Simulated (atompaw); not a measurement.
Pr: PAW (atompaw) pseudisation with PBE, scalar-relativistic reference atom.

Input for atompaw 4.2.0.5:

```
Pr 59
GGA-PBE scalarrelativistic loggrid 2001 logderivrange -5 5 251
6 6 5 4 0 0
6 0 1
6 1 0
5 2 0
4 3 3
0 0 0
c
c
c
c
v
v
c
c
c
v
v
c
c
v
v
3
3.00 2.80 2.75 2.65
n
n
y
2.1
n
y
-0.1
n
custom polynom2 7 10 vanderbiltortho sinc
4 1 vpsmatchnc
1.80
3.00
2.60
3.00
3.00
3.00
1.75
1.75
PWSCFOUT
UPFDX 0.0125d0 UPFXMIN -7.d0 UPFZMESH 59.d0
END
```

Command:

```bash
atompaw < Pr.input > Pr.log
```

The program printed (summary file):

```
Completed calculations for Pr (AE)

 Exchange-correlation type: GGA, Perdew-Burke-Ernzerhof

 Radial integration grid is logarithmic
 r0 =   1.1407368E-04 h =   6.7303470E-03   n =      2001 rmax =   8.0000000E+01

 Scalar relativistic calculation

 AEatom converged in  56 iterations
   nz     =  59.00
   delta  =       1.389234278828E-15

 All Electron Orbital energies:
  n  l      occupancy      energy
  1  0      2.0000000E+00 -3.0739628E+03
  2  0      2.0000000E+00 -4.9487861E+02
  3  0      2.0000000E+00 -1.0709661E+02
  4  0      2.0000000E+00 -2.1626804E+01
  5  0      2.0000000E+00 -3.2989630E+00
  6  0      1.0000000E+00 -5.9396439E-01
  2  1      6.0000000E+00 -4.4282653E+02
  3  1      6.0000000E+00 -9.0612880E+01
  4  1      6.0000000E+00 -1.6243076E+01
  5  1      6.0000000E+00 -2.0079174E+00
  6  1      0.0000000E+00 -3.8207767E-01
  3  2      1.0000000E+01 -6.7481879E+01
  4  2      1.0000000E+01 -8.5462836E+00
  5  2      0.0000000E+00 -5.3979490E-01
  4  3      3.0000000E+00 -5.1666464E-01

 Total energy
   Total                    :   -18474.24065709031493

 ---
 Completed calculations for Pr (SC)

 Exchange-correlation type: GGA, Perdew-Burke-Ernzerhof

 Radial integration grid is logarithmic
 r0 =   1.1407368E-04 h =   6.7303470E-03   n =      2001 rmax =   8.0000000E+01

 Scalar relativistic calculation

 SCatom converged in   4 iterations
   nz     =  59.00
   delta  =       4.581467988622E-16

 Valence Electron Orbital energies:
  n  l      occupancy      energy
   5  0      2.0000000E+00 -3.2989630E+00
   6  0      1.0000000E+00 -5.9396439E-01
   5  1      6.0000000E+00 -2.0079174E+00
   6  1      0.0000000E+00 -3.8207767E-01
   5  2      0.0000000E+00 -5.3979490E-01
   4  3      3.0000000E+00 -5.1666464E-01

 Total energy
   Total                    :   -18474.24065710729701
   Valence                  :     -507.47235908663237

 PAW parameters:
       lmax =            3
         rc =    3.0171456802732606
        irc =         1514
   rc_shape =    2.8018348965108939
    rc_vloc =    2.7643714264295989
    rc_core =    2.6549597491707320
   Vloc: VPS match (norm-conservation) with l= 4;e=   1.0000E+00
   Projector type: improved polynomial pseudization + Vanderbilt ortho.
   Sinc^2 compensation charge shape zeroed at   2.8018E+00

 Number of basis functions     8
 No.   n  nodes  l      Energy         Cp coeff         Occ
  1    5    4    0   -0.3298963E+01  0.3320559E+00  0.2000000E+01
  2    6    5    0   -0.5939644E+00  0.4813300E+01  0.1000000E+01
  3    5    3    1   -0.2007917E+01  0.3791477E+01  0.6000000E+01
  4    6    4    1   -0.3820777E+00 -0.3492372E+01  0.0000000E+00
  5    5    2    2   -0.5397949E+00  0.5810717E+01  0.0000000E+00
  6  999    3    2    0.2100000E+01 -0.6591270E+00  0.0000000E+00
  7    4    0    3   -0.5166646E+00 -0.1813092E+03  0.3000000E+01
  8  999    1    3   -0.1000000E+00 -0.1973951E+03  0.0000000E+00

 Eigenvalues of overlap operator (in the basis of projectors):
    1        2.57503755E-01
    2        1.51886749E+00
    3        1.79414906E+00
    4        4.06881937E+00
    5        2.16747177E+02
    6        4.07740713E+03
    7        4.20476603E+04
    8        1.67771013E+05

 Orbital leakage outside PAW augmentation regions
   orb  is_core?  %out_of_sphere
   1 0    T           0.00
   2 0    T          -0.00
   3 0    T          -0.00
   4 0    T           0.00
   5 0    F           0.87
   6 0    F          79.79
   2 1    T           0.00
   3 1    T           0.00
   4 1    T           0.00
   5 1    F           3.91
   6 1    F          92.37
   3 2    T           0.00
   4 2    T           0.00
   5 2    F          39.08
   4 3    F           2.97

 Summary of PAW energies
   Total valence energy     :   -507.47251256529665
   Smooth energy            :     -1.24855412461848
   One center               :   -506.22395844067819
   Smooth kinetic           :     13.19715512916098
   Vloc energy              :    -13.41242181236856
   Smooth exch-corr         :     -5.61851288593089
   One-center xc            :   -425.62781430057913
```

The run took about 32 s on one core of a shared server CPU.
